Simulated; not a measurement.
Ionisation ladder of neptunium, from Np I to Np VIII. Each ion is in the ground configuration listed by NIST, and IE = E(next ion) - E(this ion). All-electron calculation, scalar-relativistic Kohn-Sham, PBEsol, spin-polarised, spherical densities, finite nucleus; open shells are filled with parallel spins first (spin-orbit coupling, left out, can overturn this in heavy ions); Fermi nuclear charge, rms radius 5.7436 fm. Program: a radial shooting solver on a logarithmic mesh with Libxc functionals.

species     configuration  IE, Delta-SCF (eV)  -e(HOMO) (eV)   HOMO  <r> HOMO (bohr)  IE, NIST (eV)       kind  error (eV)
Np I     [Rn] 5f4 6d1 7s2               6.095          2.684  6d up             3.13          6.266       exp.      -0.171
Np II    [Rn] 5f4 6d1 7s1              10.042          8.566  6d up             2.86           11.5  semi-emp.      -1.458
Np III           [Rn] 5f5              21.539         15.258  5f up             1.44           19.7  semi-emp.      +1.839
Np IV            [Rn] 5f4              35.123         28.032  5f up             1.34           33.8  semi-emp.      +1.323
Np V             [Rn] 5f3              50.074         42.345  5f up             1.27             48     theory      +2.074
Np VI            [Rn] 5f2              66.162         57.892  5f up             1.21             65     theory      +1.162
Np VII           [Rn] 5f1              94.242         74.495  5f up             1.17             92     theory      +2.242
Np VIII      [Hg] 5f1 6p5              107.55         89.918  5f up             1.15            107     theory        +0.6

Reference values: NIST Atomic Spectra Database (exp. = measured, semi-emp. = semi-empirical, theory = theoretical value adopted there). The ionisation energy per charge of the ion left behind rises most, in proportion, at Np III ([Rn] 5f5), from 5.021 to 7.180 eV. Against the entries that are not theoretical the mean signed error is -0.5 % and the largest -12.7 %. Open shells are spherical and high-spin; term and fine-structure splittings are not resolved. Spin-orbit splitting is averaged out at the scalar-relativistic level.

Run times: 9 timed runs behind this took 0.33 to 4 s of wall time each (median 0.35 s), on one thread (processor not recorded).
